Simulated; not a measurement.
All-electron atom: Am3+ in [Rn] 5f6. All-electron calculation, scalar-relativistic Kohn-Sham, BLYP, spin-polarised, spherical densities, finite nucleus; open shells are filled with parallel spins first (spin-orbit coupling, left out, can overturn this in heavy ions); Fermi nuclear charge, rms radius 5.9048 fm. Program: a radial shooting solver on a logarithmic mesh with Libxc functionals.

Radial electron density D(r) = 4 pi r^2 rho(r):

r (bohr)   D(r) (e/bohr)   spin D(r)
0.0006142          13.84  -0.0000296
0.000715           16.95  -0.0000361
0.0008324          20.67  -0.0000438
0.000969           25.11  -0.0000528
0.001128           30.36  -0.0000634
0.001313           36.50  -0.0000756
0.001541           44.02  -0.0000902
0.001794           52.21   -0.000106
0.002089           61.42   -0.000123
0.002432           71.56   -0.000140
0.002831           82.46   -0.000159
0.003295           93.82   -0.000176
0.003836           105.2   -0.000192
0.004466           116.0   -0.000206
0.005199           125.5   -0.000216
0.006053           132.9   -0.000223
0.007047           137.4   -0.000228
0.008203           138.7   -0.000235
0.009627           136.5   -0.000255
0.01121            131.7   -0.000300
0.01305            126.1   -0.000390
0.01519            121.9   -0.000549
0.01768            122.0   -0.000804
0.02058            128.4    -0.00118
0.02396            141.6    -0.00168
0.0279             159.4    -0.00231
0.03248            176.8    -0.00302
0.03781            187.4    -0.00363
0.04402            186.6    -0.00365
0.05124            174.7    -0.00170
0.05965            158.7     0.00552
0.07               149.4      0.0265
0.0815             155.0      0.0725
0.09487            170.9       0.163
0.1104             182.3       0.320
0.1286             175.0       0.557
0.1497             149.2       0.861
0.1743             122.3        1.18
0.2029             113.7        1.39
0.2362             124.0        1.39
0.2749             133.4        1.09
0.3201             123.0       0.565
0.3726             94.05      0.0864
0.4338             64.55      0.0187
0.5091             48.07       0.706
0.5926             44.13        2.08
0.6899             41.35        3.75
0.8032             34.59        5.11
0.935              26.06        5.70
1.089              19.26        5.41
1.267              14.84        4.47
1.475              11.45        3.23
1.717              8.124        2.04
1.999              4.980        1.12
2.328              2.551       0.532
2.71               1.068       0.219
3.18              0.3370      0.0737
3.702            0.08746      0.0224
4.309            0.01706     0.00557
5.017           0.002445     0.00107
5.84           0.0002554    0.000149

D(r) has 4 maxima, at r = 0.00807, 0.0403, 0.113, 0.277 bohr, and minima at 0.0165, 0.0711, 0.200 bohr, inside which lie 1.84, 10.77, 30.25 electrons.

Run time: the run behind this took 0.49 s of wall time on one thread (processor not recorded).
